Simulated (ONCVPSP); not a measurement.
Debugging a pseudopotential input (U, ONCVPSP 4.0.1)

Command:

```bash
oncvpsp.x < U.dat > U.out
```

Input:

```
# ATOM AND REFERENCE CONFIGURATION
# atsym  z   nc   nv     iexc    psfile
  U 92.00   14    4  -102130      upf
#
#   n    l    f
    1    0    2.00
    2    0    2.00
    2    1    6.00
    3    0    2.00
    3    1    6.00
    3    2   10.00
    4    0    2.00
    4    1    6.00
    4    2   10.00
    4    3   14.00
    5    0    2.00
    5    1    6.00
    5    2   10.00
    6    0    2.00
    5    3    3.00
    6    1    6.00
    6    2    1.00
    7    0    2.00
#
# PSEUDOPOTENTIAL AND OPTIMIZATION
# lmax
    2
#
#   l,   rc,      ep,       ncon, nbas, qcut
    0    3.00    0.00    4    8    1.90
    1    2.75    0.00    4    8    4.50
    2    4.00    0.00    3    8    4.30
    3    1.35    0.00    4    8    7.60
#
# LOCAL POTENTIAL
# lloc, lpopt,  rc(5),   dvloc0
    4    5    0.85    3.00
#
# VANDERBILT-KLEINMAN-BYLANDER PROJECTORs
# l, nproj, debl
    0    2    3.60
    1    2    3.70
    2    2    1.30
    3    2    3.80
#
# MODEL CORE CHARGE
# icmod, fcfact, rcfact
    3    2.50    1.05
#
# LOG DERIVATIVE ANALYSIS
# epsh1, epsh2, depsh
   -2.00    5.00    0.02
#
# OUTPUT GRID
# rlmax, drl
    6.00    0.01
#
# TEST CONFIGURATIONS
# ncnf
    4
# nvcnf
#   n    l    f
    4
    5    3    3.00
    6    1    6.00
    6    2    1.00
    7    0    1.00
#
    4
    5    3    3.00
    6    1    6.00
    6    2    1.00
    7    0    0.00
#
    4
    5    3    3.00
    6    1    6.00
    6    2    0.00
    7    0    0.00
#
    4
    5    3    3.00
    6    1    5.00
    6    2    1.00
    7    0    2.00
#
```

This is an input that runs to its end, with one change: lmax lowered by one with the lists unchanged. The unchanged file is no sound one. Note: ghosts flagged at negative energy: s at -542.8 eV, s at -102.2 eV, p at -199.4 eV, d at -51.6 eV; GHOST(+) flagged for s at 97.5 eV. A true bound ghost makes a file unfit for plane-wave use.

**Question.** How does the run end?

**Answer.** The program refuses the input: "Read ERROR, input data file line 33".

```
ONCVPSP  (Optimized Norm-Conservinng Vanderbilt PSeudopotential)
scalar-relativistic version 4.0.1

Read ERROR, input data file line  33
Program will stop
```
